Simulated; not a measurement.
Correlation energies from several functionals, in hartree. Species: Os43+ [Ar] 3d10 4s2 4p3; Co4+ [Ar] 3d5. All-electron calculation, non-relativistic Kohn-Sham, LDA (Slater exchange, Perdew-Wang correlation), spin-polarised, spherical densities, point nucleus. Program: a radial shooting solver on a logarithmic mesh with Libxc functionals. Every spin shell is full or empty, so the densities are truly spherical. Functionals are evaluated on that one density, not self-consistently.

| functional | Os43+ | Co4+ |
|---|---|---|
| PW92 | -4.0728 | -2.0644 |
| VWN5 | -4.0867 | -2.0748 |
| PZ | -4.0774 | -2.0520 |
| Wigner | -1.7647 | -1.1434 |
| Chachiyo | -4.0377 | -2.0251 |
| PBE | -1.8769 | -1.0425 |
| PBEsol | -2.1701 | -1.1999 |
| PW91 | -2.1389 | -1.1423 |
| AM05 | -3.7890 | -1.8973 |
| TPSS | -1.8807 | -1.0468 |
| SCAN | -1.9106 | -1.0332 |
| Tao-Mo | -1.8137 | -0.98553 |

Run times: of two timed runs behind this, the shorter took 0.21 s of wall time and the longer 0.23 s, on one thread (processor not recorded).
